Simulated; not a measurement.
Tl(CCH)3 in a box, plane waves

DFT PBE, spin-orbit coupling, plane waves, PAW, molecule in a box. The geometry was relaxed with Gaussian bases (PBE; Tl def2-SVP with ECP60, C def2-SVP, H def2-SVP).

```yaml
crystal:
  lattice:
    - [15.67, 0.0, 0.0]
    - [0.0, 16.7, 0.0]
    - [0.0, 0.0, 9.0]
  atoms:
    - { symbol: Tl, position: [0.42898468, 0.49993293, 0.5] }
    - { symbol: C, position: [0.56502616, 0.49993174, 0.50005556] }
    - { symbol: C, position: [0.64349011, 0.49993114, 0.50016778] }
    - { symbol: H, position: [0.71260434, 0.49993054, 0.50032889] }
    - { symbol: C, position: [0.3609649, 0.61048204, 0.50005556] }
    - { symbol: C, position: [0.32173325, 0.67424311, 0.50016778] }
    - { symbol: H, position: [0.28717677, 0.73040659, 0.50032889] }
    - { symbol: C, position: [0.36096299, 0.38938443, 0.50005556] }
    - { symbol: C, position: [0.32173006, 0.32562335, 0.50016778] }
    - { symbol: H, position: [0.28717294, 0.26946108, 0.50032889] }
basis:
  ecutwfc: 420
  ecutrho_ratio: 4
kpoints:
  mp_grid: { grid: [1, 1, 1] }
hamiltonian:
  xc: pbe
scf:
  occupations: { method: gaussian, width: 0.01 }
output:
  forces: true
  eigenvalues: true
  populations: true
  write_density: true
  write_potential: true
  elf: true
  volumetric_format: npy
magnetization:
  noncollinear: true
  spin_orbit: true
```

Command:
```sh
dft run input.yaml --threads 2 --pin off --max-ram 5120MiB --backend cpu --events-out ev --progress --plain --runs-dir out
```
It took 38 s on 2 threads of Arm Neoverse V1 (shared host), peak memory 3 GiB.

Q: How does the SCF go?

A: 
```
SCF iter   1: F=—  HF=-13033.814697 eV  |F-HF|=—  |Δ(HF+E_count)|=         —  Δρ=2.92e-2
preconditioner: auto → Resta (q_TF=auto, 1.383 Å⁻¹)  ε∞=1.2  [insulator: Δε(μ)=6.153 eV  Ē_g=11.136 eV  σ=0.010 eV  W_gap=1.00  n_
spin=Noncollinear: Resta preconditioning applied to the charge; magnetization (m_x, m_y, m_z) channels mix plain (no charge-respon
SCF iter   2: F=—  HF=-13025.018883 eV  |F-HF|=—  |Δ(HF+E_count)|=    8.80e0  Δρ=1.42e-2
SCF iter   3: F=—  HF=-13023.527503 eV  |F-HF|=—  |Δ(HF+E_count)|=    1.49e0  Δρ=5.32e-3
...
SCF iter   7: F=—  HF=-13023.433892 eV  |F-HF|=—  |Δ(HF+E_count)|=   3.02e-5  Δρ=4.59e-5
SCF iter   8: F=—  HF=-13023.433964 eV  |F-HF|=—  |Δ(HF+E_count)|=   7.23e-5  Δρ=1.58e-5
SCF iter   9: F=—  HF=-13023.433961 eV  |F-HF|=—  |Δ(HF+E_count)|=   2.91e-6  Δρ=5.87e-6
SCF iter  10: F=—  HF=-13023.433961 eV  |F-HF|=—  |Δ(HF+E_count)|=   2.74e-7  Δρ=2.56e-6
SCF iter  11: F=-13023.433961 eV  HF=-13023.433961 eV  |F-HF|=1.06e-9  |Δ(HF+E_count)|=   3.17e-8  Δρ=6.67e-7
```

Q: Which levels lie next to the highest filled one (eV, counted from it)?

A: Filled: -0.14, -0.14, -0.13, -0.13, -0.09, -0.09, -0.04, -0.04, 0.00, 0.00. Empty: 3.91, 3.91, 5.01, 5.01, 6.14, 6.14, 6.16, 6.16.

Q: What forces are left at this geometry, relaxed with Gaussian bases (eV/Å)?

A: 
```
Tl   0.01  0.00  0.00
C    0.85  0.00  0.00
C   -0.82  0.00  0.00
H   -0.39  0.00  0.00
C   -0.43  0.74  0.00
C    0.41 -0.71  0.00
H    0.20 -0.34  0.00
C   -0.43 -0.74  0.00
C    0.41  0.71  0.00
H    0.20  0.34  0.00
```

The highest of the empty levels listed lie near the vacuum level and may be states of the box.
